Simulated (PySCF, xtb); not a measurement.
In(H)(F)2(AsH3) (AsF₂H₄In), SMILES [AsH3].[F][InH][F] (of its parts, which are bonded in the computed structure), neutral, multiplicity 1.

GFN2-xTB (xtb) at its own geometry gives an orbital gap of 4.45 eV and a dipole moment of 4.15 D.

Geometry optimised at B3LYP-D3(BJ)/def2-SVP. The structure was generated by enumeration; whether it is a known compound was not checked. The def2 effective core potentials stand for the cores of In; spin–orbit coupling is left out.

**Question.** What does PySCF with CAM-B3LYP/def2-TZVP give? (The exact figures need the calculation; the answer reports its results.)

**Answer.** gap 9.79 eV (levels -10.07 and -0.28 eV), dipole 4.48 D.
